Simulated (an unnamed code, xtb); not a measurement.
One start, two levels: C2H11NSi2 (intended: SMILES C[SiH2]NC[SiH3]), all coordinates scaled by 0.85.

```xyz
16

C     -0.6690    -1.4791     1.7706
Si     0.2309    -0.5291     0.8744
N     -0.3290    -0.4993    -0.5512
C      0.4197     0.1200    -1.3340
Si     0.2508     1.7113    -1.2348
H     -0.3256    -1.5004     2.6484
H     -0.6632    -2.3499     1.4089
H     -1.5528    -1.1508     1.7862
H      0.2191     0.6204     1.3636
H      1.4014    -0.9676     0.8595
H     -1.1314    -0.1175    -0.5321
H      1.3254    -0.1153    -1.2013
H      0.1969    -0.1284    -2.2163
H      0.9447     2.2541    -2.1211
H     -0.9496     2.0152    -1.4050
H      0.6317     2.1163    -0.1160
```
Charge 0, spin multiplicity 1.

With GFN2-xTB as run in xtb 6.7.1 the first stationary point (minimum) lies 13.91 eV below the start; the intended bonds are there; point group C1.

Q: What does PBE0/def2-TZVP, restricted as run in the unnamed code give from the same start?

A: The same connectivity: the first stationary point (very flat minimum (lowest mode 17 cm⁻¹; its symmetry is not resolved)) lies 12.05 eV below the start; the intended bonds are there; point group C1.
Bond lengths (Å): C1–Si2 1.865, C1–H6 1.093, C1–H7 1.092, C1–H8 1.093, Si2–N3 1.719, Si2–H9 1.497, Si2–H10 1.492, N3–C4 1.454, N3–H11 1.008, C4–Si5 1.890, C4–H12 1.096, C4–H13 1.099, Si5–H14 1.490, Si5–H15 1.490 (the first ones only); angles (°): Si2–C1–H6 110.1, Si2–C1–H7 111.3, Si2–C1–H8 111.1, H6–C1–H7 108.2, H6–C1–H8 107.5, H7–C1–H8 108.5, C1–Si2–N3 108.8, C1–Si2–H9 109.0, C1–Si2–H10 111.8, N3–Si2–H9 113.5, N3–Si2–H10 107.9, H9–Si2–H10 105.9, Si2–N3–C4 124.8, Si2–N3–H11 118.8 (the first ones only). PBE0: Another start of this set ends 1.57 eV lower at this level (C[SiH2]N[SiH2]C; C1). Bonds are judged by distance (1.2 times the sum of covalent radii, 1.32 for bridging hydrogen, 1.5 where pieces are held stiffly; atoms across a flat four-ring of two O, N, S or halogen bridges, and doubly bridged s-block atoms, are not joined).
